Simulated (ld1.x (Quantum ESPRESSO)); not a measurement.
## Building the TM potential for ruthenium (LDA (PZ), scalar-relativistic).

ld1.x (Quantum ESPRESSO) 7.5 was run on this input:

```
&input
   title='Ru', zed=44., rel=1, dft='PZ', iswitch=3,
   config='[Kr] 4d7 5s1 5p0',
   nld=3, rlderiv=1.85, eminld=-8.0, emaxld=5.0, deld=0.04
 /
 &inputp
   pseudotype=2, tm=.true., lloc=2,
   nlcc=.true.,
   file_pseudopw='Ru.UPF', file_wfcaegen='ae.wfc', file_wfcncgen='nc.wfc', file_beta='beta', file_chi='chi'
 /
3
4S  1  0   2.00   0.00  1.05  1.05  0.0
4P  2  1   6.00   0.00  1.70  1.70  0.0
4D  3  2   7.00   0.00  1.45  1.45  0.0
 &test
   configts(1)='4s2 4p6 4d7 5s1 5p0'
 /
```

Command:

```bash
ld1.x < Ru.in > Ru.out
```

The program printed (shortened: banner, matrices, multipoles, cross overlaps and the repeated all-electron block are left out):

```
Program LD1 v.7.5
     --------------------------- All-electron run ----------------------------

     Ru
     scalar relativistic calculation

     atomic number is 44.00
     dft =PZ   lsd =0 sic =0 latt =0  beta=0.20 tr2=1.0E-14
     Exchange-correlation= PZ
                           (   1   1   0   0   0   0   0)
     mesh =1233 r(mesh) = 101.06970 a.u. xmin = -7.00 dx = 0.01250
     1 Ry =  13.60569312 eV, c = 137.03599908

     n l     nl                  e(Ry)          e(Ha)          e(eV)
     1 0     1S 1( 2.00)     -1610.2507      -805.1253    -21908.5768
     2 0     2S 1( 2.00)      -231.5812      -115.7906     -3150.8228
     2 1     2P 1( 6.00)      -207.5555      -103.7777     -2823.9360
     3 0     3S 1( 2.00)       -40.7426       -20.3713      -554.3318
     3 1     3P 1( 6.00)       -32.8475       -16.4238      -446.9136
     4 0     4S 1( 2.00)        -5.6183        -2.8092       -76.4411
     4 1     4P 1( 6.00)        -3.4198        -1.7099       -46.5287
     3 2     3D 1(10.00)       -20.1019       -10.0509      -273.5001
     4 2     4D 1( 7.00)        -0.3971        -0.1985        -5.4022
     5 0     5S 1( 1.00)        -0.3321        -0.1660        -4.5182
     5 1     5P 1( 0.00)        -0.0761        -0.0381        -1.0359

     final scf error:  3.3E-15 reached in  29 iterations

     Etot =   -9052.553611 Ry,   -4526.276805 Ha, -123166.266408 eV

     Ekin =    9358.614021 Ry,    4679.307010 Ha,  127330.430422 eV
     Encl =  -21846.522032 Ry,  -10923.261016 Ha, -297237.074570 eV
     Eh   =    3693.040664 Ry,    1846.520332 Ha,   50246.377963 eV
     Exc  =    -257.686264 Ry,    -128.843132 Ha,   -3506.000224 eV

     normalization and overlap integrals

     s(1S/1S) =  1.000000  <r> =   0.0335  <r2> =    0.0015  r(max) =   0.0216
     s(2S/2S) =  1.000000  <r> =   0.1458  <r2> =    0.0251  r(max) =   0.1229
     s(2P/2P) =  1.000000  <r> =   0.1270  <r2> =    0.0197  r(max) =   0.0981
     s(3S/3S) =  1.000000  <r> =   0.4034  <r2> =    0.1864  r(max) =   0.3600
     s(3P/3P) =  1.000000  <r> =   0.4036  <r2> =    0.1894  r(max) =   0.3555
     s(4S/4S) =  1.000000  <r> =   1.0176  <r2> =    1.1752  r(max) =   0.9078
     s(4P/4P) =  1.000000  <r> =   1.1275  <r2> =    1.4608  r(max) =   0.9785
     s(3D/3D) =  1.000000  <r> =   0.3844  <r2> =    0.1770  r(max) =   0.3022
     s(4D/4D) =  1.000000  <r> =   1.7064  <r2> =    3.6581  r(max) =   1.2102
     s(5S/5S) =  1.000000  <r> =   3.3368  <r2> =   12.8661  r(max) =   2.7273
     s(5P/5P) =  1.000000  <r> =   5.0236  <r2> =   30.1497  r(max) =   3.8221

     ------------------------ End of All-electron run ------------------------

     --------------------- Generating NC pseudopotential ---------------------

      Generating local pot.: lloc=2, matching radius rcloc =   1.4500

      Computing core charge for nlcc:

       r > 0.66 : true rho core
       r < 0.66 : rho core = a sin(br)/r    a=  33.76  b=   4.07

      Integrated core pseudo-charge :   7.99

      Wfc   4S  rcut= 1.042  Using Troullier-Martins method

      Wfc   4P  rcut= 1.717  Using Troullier-Martins method

     ------------------- End of pseudopotential generation -------------------

     Computing logarithmic derivative in   1.83966
     Computing logarithmic derivative in   1.83966
     Computing the partial wave expansion
     R is outside the sphere for l=    0 j= 0.00
     R is outside the sphere for l=    1 j= 0.00
       no projector for channel:   2

     ---------------------- Testing the pseudopotential ----------------------

     Ru
     scalar relativistic calculation

     atomic number is 44.00   valence charge is 16.00
     dft =PZ   lsd =0 sic =0 latt =0  beta=0.20 tr2=1.0E-14
     mesh =1233 r(mesh) = 101.06970 xmin = -7.00 dx = 0.01250

     n l     nl             e AE (Ry)        e PS (Ry)    De AE-PS (Ry)
     1 0     4S   1( 2.00)       -5.61832       -5.61843        0.00011
     2 1     4P   1( 6.00)       -3.41980       -3.41980        0.00000
     3 2     4D   1( 7.00)       -0.39706       -0.39705       -0.00000
     2 0     5S   1( 1.00)       -0.33208       -0.33145       -0.00063
     3 1     5P   1( 0.00)       -0.07614       -0.07759        0.00145

     eps = 2.6E-15  iter = 13

     Etot =   -9052.553611 Ry,   -4526.276805 Ha, -123166.266408 eV
     Etotps =  -208.718003 Ry,    -104.359002 Ha,   -2839.753104 eV

     Ekin =      66.136241 Ry,      33.068121 Ha,     899.829403 eV
     Encl =    -405.364666 Ry,    -202.682333 Ha,   -5515.267251 eV
     Ehrt =     160.702809 Ry,      80.351404 Ha,    2186.473101 eV
     Ecxc =     -41.109709 Ry,     -20.554855 Ha,    -559.326086 eV
     (Ecc =     -18.124486 Ry,      -9.062243 Ha,    -246.596197 eV)
     Epseu=      10.917322 Ry,       5.458661 Ha,     148.537730 eV

     ---------------------- End of pseudopotential test ----------------------
```

ld1.x takes every shell without a wave as core, so the model core holds the 5s electrons as well and exchange and correlation see them twice. This cancels in the reference configuration, but the file is broken for other ones, and its errors say nothing about a proper core correction.

Generation and configuration tests took about 2.1 s on one core of a shared server CPU.

Transferability test of the new file with ld1.x, input:

```
&input
   title='Ru', zed=44., rel=1, dft='PZ', iswitch=2,
   config='[Kr] 4d7 5s1 5p0'
 /
 &test
   file_pseudo='Ru.UPF', nconf=10,
   configts(1)='4s2 4p6 4d7 5s1 5p0',
   configts(2)='4s2 4p6 4d7 5s0 5p0',
   configts(3)='4s2 4p6 4d6 5s0 5p0',
   configts(4)='4s2 4p6 4d5 5s0 5p0',
   configts(5)='4s2 4p6 4d8 5s0 5p0',
   configts(6)='4s2 4p6 4d4 5s0 5p0',
   configts(7)='4s2 4p5 4d7 5s1 5p0',
   configts(8)='4s2 4p6 4d6 5s1 5p1',
   configts(9)='4s2 4p6 4d7 5s1 5p0', lsdts(9)=1,
   configts(10)='4s2 4p6 4d7 5s0 5p0', lsdts(10)=1
 /
```

```bash
ld1.x < Ru.test.in > Ru.test.out
```

Pseudopotential blocks of its output, shortened (energy terms left out):

```
     ---------------------- Testing the pseudopotential ----------------------

     n l     nl             e AE (Ry)        e PS (Ry)    De AE-PS (Ry)
     1 0     4S   1( 2.00)       -5.61832       -5.61843        0.00011
     2 1     4P   1( 6.00)       -3.41980       -3.41980        0.00000
     3 2     4D   1( 7.00)       -0.39706       -0.39705       -0.00000
     2 0     5S   1( 1.00)       -0.33208       -0.33145       -0.00063
     3 1     5P   1( 0.00)       -0.07614       -0.07759        0.00145

     eps = 2.1E-15  iter = 13

     Etot =   -9052.553611 Ry,   -4526.276805 Ha, -123166.266408 eV
     Etotps =  -208.718004 Ry,    -104.359002 Ha,   -2839.753106 eV

     ---------------------- End of pseudopotential test ----------------------

          ---------------------- Testing the pseudopotential ----------------------

     n l     nl             e AE (Ry)        e PS (Ry)    De AE-PS (Ry)
     1 0     4S   1( 2.00)       -6.16714       -6.17848        0.01134  !
     2 1     4P   1( 6.00)       -3.97083       -3.98152        0.01069  !
     3 2     4D   1( 7.00)       -0.94100       -0.95144        0.01044  !
     2 0     5S   1( 0.00)       -0.79594       -0.81385        0.01790  !
     3 1     5P   1( 0.00)       -0.46105       -0.48979        0.02874  !

     eps = 5.2E-15  iter = 12

     Etot =   -9051.994038 Ry,   -4525.997019 Ha, -123158.653035 eV
     Etotps =  -208.150762 Ry,    -104.075381 Ha,   -2832.035395 eV
     dEtot_ae =       0.559573 Ry
     dEtot_ps =       0.567241 Ry,   Delta E=      -0.007669 Ry

     ---------------------- End of pseudopotential test ----------------------

          ---------------------- Testing the pseudopotential ----------------------

     n l     nl             e AE (Ry)        e PS (Ry)    De AE-PS (Ry)
     1 0     4S   1( 2.00)       -7.10020       -7.11217        0.01197  !
     2 1     4P   1( 6.00)       -4.89175       -4.90349        0.01174  !
     3 2     4D   1( 6.00)       -1.79164       -1.80441        0.01278  !
     2 0     5S   1( 0.00)       -1.42522       -1.45404        0.02882  !
     3 1     5P   1( 0.00)       -1.00002       -1.04752        0.04751  !

     eps = 4.3E-15  iter = 10

     Etot =   -9050.638922 Ry,   -4525.319461 Ha, -123140.215735 eV
     Etotps =  -206.783726 Ry,    -103.391863 Ha,   -2813.435914 eV
     dEtot_ae =       1.914689 Ry
     dEtot_ps =       1.934278 Ry,   Delta E=      -0.019589 Ry

     ---------------------- End of pseudopotential test ----------------------

          ---------------------- Testing the pseudopotential ----------------------

     n l     nl             e AE (Ry)        e PS (Ry)    De AE-PS (Ry)
     1 0     4S   1( 2.00)       -8.16765       -8.17703        0.00938  !
     2 1     4P   1( 6.00)       -5.94092       -5.95124        0.01032  !
     3 2     4D   1( 5.00)       -2.76098       -2.77352        0.01254  !
     2 0     5S   1( 0.00)       -2.13394       -2.17178        0.03784  !
     3 1     5P   1( 0.00)       -1.62704       -1.69168        0.06464  !

     eps = 6.9E-16  iter = 10

     Etot =   -9048.371589 Ry,   -4524.185794 Ha, -123109.367097 eV
     Etotps =  -204.503405 Ry,    -102.251703 Ha,   -2782.410572 eV
     dEtot_ae =       4.182022 Ry
     dEtot_ps =       4.214599 Ry,   Delta E=      -0.032576 Ry

     ---------------------- End of pseudopotential test ----------------------

          ---------------------- Testing the pseudopotential ----------------------

     n l     nl             e AE (Ry)        e PS (Ry)    De AE-PS (Ry)
     1 0     4S   1( 2.00)       -5.41815       -5.42273        0.00457
     2 1     4P   1( 6.00)       -3.22727       -3.23141        0.00414
     3 2     4D   1( 8.00)       -0.24926       -0.25259        0.00334
     2 0     5S   1( 0.00)       -0.27089       -0.27505        0.00416
     3 1     5P   1( 0.00)       -0.04414       -0.04997        0.00583  !

     eps = 1.8E-15  iter = 13

     Etot =   -9052.573266 Ry,   -4526.286633 Ha, -123166.533826 eV
     Etotps =  -208.737429 Ry,    -104.368714 Ha,   -2840.017402 eV
     dEtot_ae =      -0.019655 Ry
     dEtot_ps =      -0.019425 Ry,   Delta E=      -0.000229 Ry

     ---------------------- End of pseudopotential test ----------------------

          ---------------------- Testing the pseudopotential ----------------------

     n l     nl             e AE (Ry)        e PS (Ry)    De AE-PS (Ry)
     1 0     4S   1( 2.00)       -9.34164       -9.34606        0.00442
     2 1     4P   1( 6.00)       -7.09146       -7.09881        0.00735  !
     3 2     4D   1( 4.00)       -3.82712       -3.83741        0.01028  !
     2 0     5S   1( 0.00)       -2.90902       -2.95462        0.04560  !
     3 1     5P   1( 0.00)       -2.32682       -2.40869        0.08188  !

     eps = 5.7E-16  iter =  9

     Etot =   -9045.085262 Ry,   -4522.542631 Ha, -123064.654348 eV
     Etotps =  -201.205196 Ry,    -100.602598 Ha,   -2737.536156 eV
     dEtot_ae =       7.468349 Ry
     dEtot_ps =       7.512807 Ry,   Delta E=      -0.044459 Ry

     ---------------------- End of pseudopotential test ----------------------

          ---------------------- Testing the pseudopotential ----------------------

     n l     nl             e AE (Ry)        e PS (Ry)    De AE-PS (Ry)
     1 0     4S   1( 2.00)       -6.55767       -6.56534        0.00767  !
     2 1     4P   1( 5.00)       -4.33614       -4.34524        0.00910  !
     3 2     4D   1( 7.00)       -1.21425       -1.21861        0.00436
     2 0     5S   1( 1.00)       -0.90305       -0.91063        0.00758  !
     3 1     5P   1( 0.00)       -0.53670       -0.55338        0.01668  !

     eps = 9.4E-15  iter = 11

     Etot =   -9048.693922 Ry,   -4524.346961 Ha, -123113.752667 eV
     Etotps =  -204.851459 Ry,    -102.425730 Ha,   -2787.146093 eV
     dEtot_ae =       3.859689 Ry
     dEtot_ps =       3.866544 Ry,   Delta E=      -0.006855 Ry

     ---------------------- End of pseudopotential test ----------------------

          ---------------------- Testing the pseudopotential ----------------------

     n l     nl             e AE (Ry)        e PS (Ry)    De AE-PS (Ry)
     1 0     4S   1( 2.00)       -5.97164       -5.96336       -0.00828  !
     2 1     4P   1( 6.00)       -3.76277       -3.75489       -0.00788  !
     3 2     4D   1( 6.00)       -0.68249       -0.67596       -0.00653  !
     2 0     5S   1( 1.00)       -0.47211       -0.46503       -0.00708  !
     3 1     5P   1( 1.00)       -0.16600       -0.16054       -0.00546  !

     eps = 8.2E-15  iter = 15

     Etot =   -9052.137728 Ry,   -4526.068864 Ha, -123160.608041 eV
     Etotps =  -208.302789 Ry,    -104.151395 Ha,   -2834.103830 eV
     dEtot_ae =       0.415882 Ry
     dEtot_ps =       0.415214 Ry,   Delta E=       0.000668 Ry

     ---------------------- End of pseudopotential test ----------------------

          ---------------------- Testing the pseudopotential ----------------------

     n l     nl             e AE (Ry)        e PS (Ry)    De AE-PS (Ry)
     1 0     4S   1( 1.00)       -5.66095       -5.66463        0.00368
     2 1     4P   1( 3.00)       -3.46563       -3.46706        0.00142
     3 2     4D   1( 5.00)       -0.44513       -0.44567        0.00053
     2 0     5S   1( 1.00)       -0.36361       -0.35967       -0.00394
     3 1     5P   1( 0.00)       -0.09266       -0.09219       -0.00048
     1 0     4S   2( 1.00)       -5.53693       -5.53344       -0.00349
     2 1     4P   2( 3.00)       -3.33495       -3.33386       -0.00109
     3 2     4D   2( 2.00)       -0.31149       -0.31320        0.00170
     2 0     5S   2( 0.00)       -0.27382       -0.28294        0.00912  !
     3 1     5P   2( 0.00)       -0.04390       -0.05243        0.00853  !

     eps = 6.7E-15  iter = 22

     Etot =   -9052.674808 Ry,   -4526.337404 Ha, -123167.915377 eV
     Etotps =  -208.835916 Ry,    -104.417958 Ha,   -2841.357381 eV
     dEtot_ae =      -0.121197 Ry
     dEtot_ps =      -0.117912 Ry,   Delta E=      -0.003285 Ry

     ---------------------- End of pseudopotential test ----------------------

          ---------------------- Testing the pseudopotential ----------------------

     n l     nl             e AE (Ry)        e PS (Ry)    De AE-PS (Ry)
     1 0     4S   1( 1.00)       -6.21662       -6.23029        0.01367  !
     2 1     4P   1( 3.00)       -4.02318       -4.03401        0.01083  !
     3 2     4D   1( 5.00)       -0.99160       -1.00185        0.01025  !
     2 0     5S   1( 0.00)       -0.82090       -0.83575        0.01485  !
     3 1     5P   1( 0.00)       -0.47562       -0.50199        0.02637  !
     1 0     4S   2( 1.00)       -6.09235       -6.09929        0.00694  !
     2 1     4P   2( 3.00)       -3.89335       -3.90220        0.00885  !
     3 2     4D   2( 2.00)       -0.86871       -0.87903        0.01032  !
     2 0     5S   2( 0.00)       -0.76009       -0.78322        0.02312  !
     3 1     5P   2( 0.00)       -0.43967       -0.47273        0.03306  !

     eps = 4.2E-15  iter = 15

     Etot =   -9052.085805 Ry,   -4526.042903 Ha, -123159.901590 eV
     Etotps =  -208.242639 Ry,    -104.121320 Ha,   -2833.285446 eV
     dEtot_ae =       0.467805 Ry
     dEtot_ps =       0.475364 Ry,   Delta E=      -0.007559 Ry

     ---------------------- End of pseudopotential test ----------------------
```
